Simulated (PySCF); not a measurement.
HCl2OZr, doublet, geometry from GFN2-xTB (such geometries of metal compounds can be far from the true shape) (the multiplicity is a formal guess) (core potentials on Zr).

PySCF was given this input:
```python
from pyscf import gto, scf, dft

mol = gto.M(
    atom='''
Zr    0.273208   -0.104916    0.185672
Cl   -1.688305   -1.183298   -0.074599
Cl    0.091858    1.796357   -1.010345
O     1.717358   -0.659491    1.167115
H     2.472427   -0.949448    1.680260
''',
    basis='def2-svp',
    ecp={'Zr': 'def2-svp'},
    charge=0,
    spin=1,
    verbose=4,
)

mf = dft.UKS(mol)
mf.xc = 'camb3lyp'
mf = mf.density_fit(auxbasis='def2-universal-jkfit')
mf.kernel()
```

Task: What is the computed dipole moment (DF-CAMB3LYP/def2-SVP run with PySCF)?

Result: 3.72 D

Task: What is the nuclear repulsion energy at this geometry, with the core potential on Zr?

Result: 216.0539 Eh

Task: Predict the number of basis functions from DF-CAMB3LYP/def2-SVP.

Result: 86

The dipole moment belongs to the state on which the SCF converged, which isn't shown to be the lowest. The nuclear repulsion energy and the number of basis functions don't depend on that state.

Task: Roughly what does it cost on one core?

Result: about 12 core-seconds (a rough figure).
